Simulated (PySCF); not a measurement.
C$_{2}$H$_{6}$Cl$_{2}$OSi (SMILES CCO[SiH](Cl)Cl), singlet, at a GFN2-xTB geometry. Base run: PySCF with DF-PBE0/pcseg-0.

PySCF was given this input:
```python
from pyscf import gto, scf, dft

mol = gto.Mole()
mol.atom = '''
    Si    0.442579    0.228643    0.658313
    Cl    1.629639   -1.357610    0.287851
    Cl    1.117046    1.782298   -0.434113
    O    -1.097573   -0.096287    0.342192
    C    -1.807798   -0.487444   -0.813441
    C    -3.274300   -0.665769   -0.460038
    H     0.353549    0.538157    2.065428
    H    -1.688771    0.282839   -1.583621
    H    -1.386793   -1.425617   -1.191915
    H    -3.681500    0.267931   -0.081619
    H    -3.831565   -0.967008   -1.342444
    H    -3.381492   -1.427420    0.307558
'''
mol.basis = 'pcseg-0'
mol.charge = 0
mol.spin = 0
mol.verbose = 4
mol.max_memory = 1800
mol.build()

mf = dft.RKS(mol)
mf.xc = 'pbe0'
mf = mf.density_fit(auxbasis='def2-universal-jkfit')
mf.kernel()
```

All variants below ran on the same shared machine, one core each. Differences are taken from the largest basis of the pcseg family in the series, which isn't the basis-set limit (pcseg-2: -8.746 eV). The cheapest run took about 11 core-seconds (a rough figure).

```
setting  basis functions  cost, times the cheapest (rough)  difference in HOMO energy (eV)
-------  ---------------  --------------------------------  ------------------------------
pcseg-0               78                                 1                          -0.138
pcseg-1              126                                 1                          -0.088
pcseg-2              276                                 4                       reference
```

Times come from a shared machine, hold the start-up and are rough.
